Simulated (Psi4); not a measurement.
**MP2, SCS-MP2 and SOS-MP2 from spin components**

System: CH$_{5}$FOSi, singlet, at a GFN2-xTB geometry. Level: MP2/cc-pVDZ (Psi4 1.11). Sums are taken with unrounded values, so a last digit can differ.

Psi4 was given this input:
```
memory 2 GB

molecule {
0 1
  Si    0.13646255   -0.19920830    0.28491332
  C     1.34040274    0.70438131   -0.85933678
  O    -0.77538189   -1.31273429   -0.45175775
  F    -0.86736644    0.93034814    0.86423853
  H     0.69967693   -0.90219834    1.41522491
  H     2.00218829    0.01012581   -1.36839396
  H     1.96162429    1.40069433   -0.30453314
  H     0.81511623    1.27730932   -1.62100285
  H    -1.42214489   -1.09456160   -1.11814543
}

set basis cc-pvdz
set freeze_core true

energy('mp2')
print_variables()
```

It gave an SCF energy of -504.134559 Eh, a same-spin correlation energy of -0.153415 Eh and an opposite-spin one of -0.462689 Eh.

Question: Work out the MP2, SCS-MP2 (6/5 and 1/3) and SOS-MP2 (1.3 and 0) correlation and total energies.

Answer: MP2: -0.462689 + (-0.153415) = -0.616104 Eh, total -504.750663 Eh, as the program printed. SCS-MP2: 1.2 × (-0.462689) + (-0.153415)/3 = -0.606365 Eh, total -504.740925 Eh. SOS-MP2: 1.3 × (-0.462689) = -0.601496 Eh, total -504.736055 Eh. Opposite spins carry 75 % of the MP2 correlation; same-spin pairs are already kept apart by exchange.
